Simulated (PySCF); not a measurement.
Identify the compound

Molecular formula: C$_{6}$H$_{13}$NSi. Simulated spectra:

1H NMR (300 MHz, computed): δ 6.42 (m, 1H), 6.30 (m, 1H), 5.53 (m, 1H), 5.39 (m, 1H), 4.73 (s, 3H), 4.20 (m, 1H), 4.04 (m, 1H), 3.75 (m, 1H), 1.25 (d, 3H).

13C{1H} NMR (computed): δ 153.5, 145.9, 121.7, 90.2, 61.1, 21.0.

PySCF 2.14.0 with density-fitted response routines calculation with shieldings: GIAO PBE0/pcSseg-1 and geometry: GFN2-xTB; rapidly exchanging positions averaged, in vacuum, relativity neglected, one computed conformer.

Chemical shifts δ = σref − σ; TMS for 1H, 13C, all at this level.

Question: Choose the structure that fits.
A. C=C[Si@@H]1C[C@H]1N(C)C
B. C=C/C(C)=N/[C@H](C)[SiH3]
C. [SiH3]N[C@@H]1C[C@@H]2C[C@@H]2C1
D. C=C[C@H](C)N([SiH3])C=C

Answer: D. 

- Rings plus π bonds: 2 (no ring in the answer).
- 6 carbon signals for 6 carbons: no two carbons are equivalent.
- Carbon types of the structure: 3 × CH, 2 × CH2, 1 × CH3, leaving 3 H on heteroatoms.
- δC 153.5: alkene CH; an sp2 carbon of a C=C bond.
- δC 145.9: alkene carbon bearing nitrogen; an sp2 carbon further deshielded by the attached heteroatom.
- δC 121.7: terminal =CH2 carbon; as expected for a trigonal carbon in a double bond.
- δC 90.2: β carbon of an enol-ether or enamine type C=C; the O or N lone pair pushes π density onto this β carbon and shields it.
- δC 61.1: allylic sp3 CH bonded to N; the inductive effect lowers its shielding.

The others: [SiH3]N[C@@H]1C[C@@H]2C[C@@H]2C1 would give 4 carbon signals, not 6; C=C[Si@@H]1C[C@H]1N(C)C would give 5 carbon signals, not 6; C=C/C(C)=N/[C@H](C)[SiH3] would give 7 signals for carbon-bound and other non-exchanging H, not 9.

Shifts are as computed. Against solution values, carbons near 30 ppm lie about +3 ppm off and those near 130 ppm about +5 ppm. Of 1211 compounds with measured shifts, 218 miss one by over three times the rms of a fit or turn the order of signals round; such compounds aren't used in these exercises. No couplings were computed; multiplicities are counted from neighbouring protons, with m where these are inequivalent, close in shift, in a saturated or five-membered ring or joined by F or P, and br s for small geminal =CH2 splittings.

Timing: 4 timed runs behind this (PBE0/pcSseg-1 NMR shielding; inputs of 21 atoms) needed 39 to 63 s of wall time each, on one thread of various AMD EPYC, Arm Neoverse and Intel Xeon processors (where recorded). Some hosts were shared with other jobs, which can slow a run.
